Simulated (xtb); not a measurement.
xtb input (GFN2-xTB):

```bash
xtb mol.xyz --gfn 2 --ohess tight --chrg 1 --uhf 0
```
mol.xyz:
```
12

N     -0.58687462     1.53486199     0.07390523
Si    -0.06427769    -0.01812451     0.42078670
N     -0.99906541    -1.20715190    -0.31232759
N      1.57974725    -0.24392224    -0.44237353
H     -1.07566315     1.83738834    -0.77910177
H     -0.57498072     2.23594320     0.75890880
H      0.38802997    -0.13206237     1.80181118
H     -2.00772956    -1.03776639    -0.55255681
H     -0.79591242    -2.17201993    -0.28428778
H      1.50703799    -0.22451060    -1.49559370
H      2.25671320     0.50053014    -0.19588806
H      2.04413800    -1.12502348    -0.24600049
```

Output:

```
           -------------------------------------------------
          |                Calculation Setup                |
           -------------------------------------------------

           -------------------------------------------------
          |                 G F N 2 - x T B                 |
           -------------------------------------------------

        Reference                      10.1021/acs.jctc.8b01176
      * Hamiltonian:
        H0-scaling (s, p, d)           1.850000    2.230000    2.230000
        zeta-weighting                 0.500000
      * Dispersion:
        s8                             2.700000
        a1                             0.520000
        a2                             5.000000
        s9                             5.000000
      * Repulsion:
        kExp                           1.500000    1.000000
        rExp                           1.000000
      * Coulomb:
        alpha                          2.000000
        third order                    shell-resolved
        anisotropic                    true
        a3                             3.000000
        a5                             4.000000
        cn-shift                       1.200000
        cn-exp                         4.000000
        max-rad                        5.000000

          ...................................................
          :                      SETUP                      :
          :.................................................:
          :  # basis functions                  30          :
          :  # atomic orbitals                  29          :
          :  # shells                           17          :
          :  # electrons                        26          :
          :  max. iterations                   250          :
          :  Hamiltonian                  GFN2-xTB          :
          :  restarted?                      false          :
          :  GBSA solvation                  false          :
          :  PC potential                    false          :
          :  electronic temp.          300.0000000     K    :
          :  accuracy                    1.0000000          :
          :  -> integral cutoff          0.2500000E+02      :
          :  -> integral neglect         0.1000000E-07      :
          :  -> SCF convergence          0.1000000E-05 Eh   :
          :  -> wf. convergence          0.1000000E-03 e    :
          :  Broyden damping             0.4000000          :
          :  net charge                          1          :
          :  unpaired electrons                  0          :
          ...................................................

 iter      E             dE          RMSdq      gap      omega  full diag
   1    -14.3327447 -0.143327E+02  0.505E+00    6.33       0.0  T
   2    -14.3834972 -0.507525E-01  0.425E+00    6.34       1.0  T
   3    -14.3878437 -0.434655E-02  0.318E+00    6.16       1.0  T
   4    -14.3841726  0.367109E-02  0.128E+00    6.53       1.0  T
   5    -14.3892665 -0.509390E-02  0.591E-01    6.17       1.0  T
   6    -14.3895051 -0.238550E-03  0.190E-01    6.25       1.0  T
[...]

 * 3 distinct bonds (by element types)

   Z      Z             #   av. dist./Å        max./Å        min./Å
   1 H    7 N           7     1.0129034     1.0199037     1.0070930
   1 H   14 Si          1     1.4492552     1.4492552     1.4492552
   7 N   14 Si          2     1.6975682     1.7007887     1.6943477

           -------------------------------------------------
          |               Frequency Printout                |
           -------------------------------------------------
 projected vibrational frequencies (cm⁻¹)
eigval :       -0.00    -0.00    -0.00    -0.00     0.00     0.00
eigval :       85.31    98.36   174.95   214.64   230.33   250.85
eigval :      395.39   489.60   585.72   605.43   652.30   672.76
eigval :      710.90   782.03   797.87   926.29  1027.43  1315.05
eigval :     1466.02  1470.49  1474.86  1490.47  2378.49  3359.73
eigval :     3378.61  3380.05  3455.18  3463.72  3481.42  3497.43
 reduced masses (amu)
   1: 12.11   2: 12.64   3: 17.26   4: 17.02   5: 14.79   6: 13.29   7:  2.06   8:  2.69
   9: 11.83  10:  4.21  11:  9.93  12: 14.71  13: 14.49  14:  5.45  15:  4.08  16:  1.78
  17:  2.37  18:  3.12  19:  2.65  20:  3.62  21:  4.10  22: 15.59  23: 18.52  24:  2.98
  25:  1.78  26:  1.74  27:  2.65  28:  2.44  29:  1.91  30:  1.83  31:  1.89  32:  1.66
  33:  1.59  34:  1.63  35:  2.05  36:  2.06
 IR intensities (km·mol⁻¹)
   1:  9.80   2: 10.42   3: 10.79   4:  5.23   5:  2.38   6:  6.03   7:  6.37   8: 14.68
   9: 12.06  10:  4.87  11: 12.95  12: 12.78  13: 16.52  14:165.69  15:259.45  16: 61.57
  17: 68.26  18:116.00  19: 77.44  20:117.38  21: 93.21  22:161.76  23:216.85  24:268.28
  25: 82.41  26: 58.18  27:133.58  28: 65.92  29:167.92  30: 45.06  31: 36.83  32: 47.63
  33: 58.38  34: 33.72  35: 31.55  36: 23.47
 Raman intensities (Ä⁴*amu⁻¹)
   1:  0.00   2:  0.00   3:  0.00   4:  0.00   5:  0.00   6:  0.00   7:  0.00   8:  0.00
   9:  0.00  10:  0.00  11:  0.00  12:  0.00  13:  0.00  14:  0.00  15:  0.00  16:  0.00
  17:  0.00  18:  0.00  19:  0.00  20:  0.00  21:  0.00  22:  0.00  23:  0.00  24:  0.00
  25:  0.00  26:  0.00  27:  0.00  28:  0.00  29:  0.00  30:  0.00  31:  0.00  32:  0.00
  33:  0.00  34:  0.00  35:  0.00  36:  0.00
 output can be read by thermo (or use thermo option).
 writing <g98.out> molden fake output.
 recommended (thermochemical) frequency scaling factor: 1.0
Molecule has no symmetry elements
It seems to be the C1 point group
           -------------------------------------------------
          |             Thermodynamic Functions             |
           -------------------------------------------------

c1  symmetry found (for desy threshold:  0.10E+00) used in thermo

          ...................................................
          :                      SETUP                      :
          :.................................................:
          :  # frequencies                          30      :
          :  # imaginary freq.                       0      :
          :  linear?                             false      :
          :  only rotor calc.                    false      :
          :  symmetry                               c1      :
          :  rotational number                       1      :
          :  scaling factor                  1.0000000      :
          :  rotor cutoff                   50.0000000 cm⁻¹ :
          :  imag. cutoff                  -20.0000000 cm⁻¹ :
          :.................................................:

    mode    ω/cm⁻¹     T·S(HO)/kcal·mol⁻¹    T·S(FR)/kcal·mol⁻¹   T·S(vib)
   ------------------------------------------------------------------------
       1     85.31    -1.12249 ( 89.45%)    -0.89773 ( 10.55%)    -1.09877
       2     98.36    -1.03950 ( 93.74%)    -0.85563 (  6.26%)    -1.02799
       3    174.95    -0.71009 ( 99.34%)    -0.68525 (  0.66%)    -0.70992
       4    214.64    -0.59745 ( 99.71%)    -0.62473 (  0.29%)    -0.59753
       5    230.33    -0.55945 ( 99.78%)    -0.60385 (  0.22%)    -0.55955
       6    250.85    -0.51418 ( 99.84%)    -0.57857 (  0.16%)    -0.51428
   ------------------------------------------------------------------------

   temp. (K)  partition function   enthalpy   heat capacity  entropy
                                   cal/mol     cal/K/mol   cal/K/mol   J/K/mol
 298.15  VIB   79.3                 3234.185     21.053     19.421
         ROT  0.804E+05              888.752      2.981     25.425
         INT  0.637E+07             4122.938     24.034     44.847
         TR   0.669E+27             1481.254      4.968     38.966
         TOT                        5604.1916    29.0024    83.8128   350.6728

       T/K    H(0)-H(T)+PV         H(T)/Eh          T*S/Eh         G(T)/Eh
   ------------------------------------------------------------------------
    298.15    0.893085E-02    0.105324E+00    0.398222E-01    0.655018E-01
   ------------------------------------------------------------------------

         :::::::::::::::::::::::::::::::::::::::::::::::::::::
         ::                  THERMODYNAMIC                  ::
         :::::::::::::::::::::::::::::::::::::::::::::::::::::
         :: total free energy         -14.147506772133 Eh   ::
         ::.................................................::
         :: total energy              -14.213008550212 Eh   ::
         :: zero point energy           0.096393100841 Eh   ::
         :: G(RRHO) w/o ZPVE           -0.030891322762 Eh   ::
         :: G(RRHO) contrib.            0.065501778079 Eh   ::
         :::::::::::::::::::::::::::::::::::::::::::::::::::::

optimized geometry written to: xtbopt.xyz

           -------------------------------------------------
          | TOTAL ENERGY              -14.213008550212 Eh   |
          | TOTAL ENTHALPY            -14.107684601518 Eh   |
          | TOTAL FREE ENERGY         -14.147506772133 Eh   |
          | GRADIENT NORM               0.000247653425 Eh/α |
          | HOMO-LUMO GAP               5.888433477892 eV   |
           -------------------------------------------------

------------------------------------------------------------------------
------------------------------------------------------------------------
 total:
 SCF:
Note: The following floating-point exceptions are signalling: IEEE_UNDERFLOW_FLAG IEEE_DENORMAL
normal termination of xtb
 ANC optimizer:
 analytical hessian:
```

It need not be the lowest isomer of its formula.
